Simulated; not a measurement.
Pu I, 94 electrons, occupied as [Hg] 5f6 6p5 7s2 7p1 (not the ground configuration). All-electron calculation, scalar-relativistic Kohn-Sham, LDA (Slater exchange, Perdew-Wang correlation), spin-polarised, spherical densities, finite nucleus; open shells are filled with parallel spins first (spin-orbit coupling, left out, can overturn this in heavy ions); Fermi nuclear charge, rms radius 5.8948 fm. Program: a radial shooting solver on a logarithmic mesh with Libxc functionals.

Normalised radial functions P(r) = r R(r), r in bohr:

| r | 5f up | 7s up | 7p up |
|---|---|---|---|
| 0.002772 | 0.0000 | 0.0422 | 0.0034 |
| 0.003848 | 0.0000 | 0.0462 | 0.0056 |
| 0.005342 | 0.0000 | 0.0470 | 0.0091 |
| 0.007475 | 0.0000 | 0.0417 | 0.0147 |
| 0.01038 | 0.0002 | 0.0276 | 0.0225 |
| 0.0144 | 0.0005 | 0.0026 | 0.0324 |
| 0.02 | 0.0016 | -0.0309 | 0.0427 |
| 0.02776 | 0.0049 | -0.0617 | 0.0481 |
| 0.03884 | 0.0143 | -0.0681 | 0.0395 |
| 0.05392 | 0.0379 | -0.0277 | 0.0091 |
| 0.07485 | 0.0906 | 0.0503 | -0.0372 |
| 0.1039 | 0.1890 | 0.0989 | -0.0659 |
| 0.1454 | 0.3325 | 0.0318 | -0.0301 |
| 0.2019 | 0.4475 | -0.1053 | 0.0572 |
| 0.2802 | 0.4036 | -0.1101 | 0.0877 |
| 0.389 | 0.1003 | 0.0855 | -0.0158 |
| 0.54 | -0.3866 | 0.1909 | -0.1307 |
| 0.7556 | -0.8056 | -0.0388 | -0.0577 |
| 1.049 | -0.9159 | -0.2929 | 0.1454 |
| 1.456 | -0.7513 | -0.1632 | 0.2162 |
| 2.021 | -0.4774 | 0.2664 | 0.0323 |
| 2.806 | -0.2392 | 0.5777 | -0.2690 |
| 3.927 | -0.0911 | 0.5478 | -0.4730 |
| 5.451 | -0.0259 | 0.3087 | -0.4556 |
| 7.567 | -0.0047 | 0.1010 | -0.2798 |
| 10.5 | -0.0005 | 0.0169 | -0.1049 |
| 14.58 | 0.0000 | 0.0012 | -0.0219 |

5f up: eigenvalue -7.978 eV, 1 radial node at r = 0.419 bohr, <r> = 1.34 bohr, 90 % of the charge inside 2.17 bohr. 7s up: eigenvalue -6.166 eV, 6 radial nodes at r = 0.0148, 0.0611, 0.157, 0.343, 0.727, 1.67 bohr, <r> = 3.69 bohr, 90 % of the charge inside 5.37 bohr. 7p up: eigenvalue -2.227 eV, 5 radial nodes at r = 0.0578, 0.164, 0.375, 0.833, 2.10 bohr, <r> = 5.30 bohr, 90 % of the charge inside 7.83 bohr.

The run behind this needed 0.32 s on one thread (processor not recorded).
